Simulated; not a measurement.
Og, 118 electrons, occupied as [Rn] 5f14 6d10 7s2 7p6 (a chosen configuration; the ground configuration is not known).

Method: scalar-relativistic Kohn-Sham, LDA (Slater exchange, Perdew-Wang correlation), spin-polarised, spherical densities, point nucleus; computed with a radial shooting solver on a logarithmic mesh with Libxc functionals.

Energy parts (Ry):
| part | energy |
|---|---|
| total | -108930.4720 |
| kinetic | 158170.1270 |
| electron-nucleus | -303326.9254 |
| Hartree | 37695.4574 |
| exchange-correlation | -1469.1312 |

Orbitals (lengths in bohr, moments of r in powers of bohr; r(max) is where P^2 peaks; r(90%) holds 90 % of the orbital's charge):
| orbital | occ. | eigenvalue (Ry) | r(max) | r(90%) | <r^2> | <r^4> |
|---|---|---|---|---|---|---|
| 1s | 2 | -16602.12 | 0.004355 | 0.0168 | 0.0001119 | 4.160e-08 |
| 2s | 2 | -3482.398 | 0.03022 | 0.0584 | 0.001622 | 4.855e-06 |
| 2p | 6 | -2463.235 | 0.02962 | 0.0640 | 0.001859 | 7.060e-06 |
| 3s | 2 | -945.1070 | 0.08902 | 0.143 | 0.01077 | 0.0001776 |
| 3p | 6 | -676.2278 | 0.1007 | 0.164 | 0.01391 | 0.0003038 |
| 3d | 10 | -539.1946 | 0.08396 | 0.157 | 0.01203 | 0.0002507 |
| 4s | 2 | -278.3508 | 0.1983 | 0.295 | 0.04816 | 0.003309 |
| 4p | 6 | -191.9627 | 0.2293 | 0.344 | 0.06475 | 0.006041 |
| 4d | 10 | -140.0099 | 0.2326 | 0.363 | 0.07009 | 0.007390 |
| 4f | 14 | -93.96674 | 0.1949 | 0.353 | 0.06247 | 0.006486 |
| 5s | 2 | -77.22397 | 0.3928 | 0.567 | 0.1820 | 0.04577 |
| 5p | 6 | -48.08491 | 0.4620 | 0.675 | 0.2565 | 0.09198 |
| 5d | 10 | -28.73352 | 0.5066 | 0.768 | 0.3243 | 0.1521 |
| 6s | 2 | -16.67869 | 0.7602 | 1.11 | 0.7030 | 0.6815 |
| 5f | 14 | -11.36062 | 0.5459 | 0.909 | 0.4310 | 0.2948 |
| 6p | 6 | -8.23184 | 0.9349 | 1.41 | 1.116 | 1.756 |
| 6d | 10 | -2.65561 | 1.148 | 1.89 | 1.915 | 5.621 |
| 7s | 2 | -2.12239 | 1.598 | 2.52 | 3.498 | 17.80 |
| 7p | 6 | -0.53565 | 2.262 | 3.99 | 8.289 | 110.8 |

The highest occupied level is 7p at -7.288 eV. The density falls to 0.001 e/bohr^3 at r = 4.78 bohr. Summed over all electrons, <r^2> = 97.46 bohr^2, which gives a Langevin (diamagnetic) susceptibility term of -77.2 x 10^-6 cm^3/mol.

Run time: the run behind this took 0.4 s of wall time on one thread (processor not recorded).
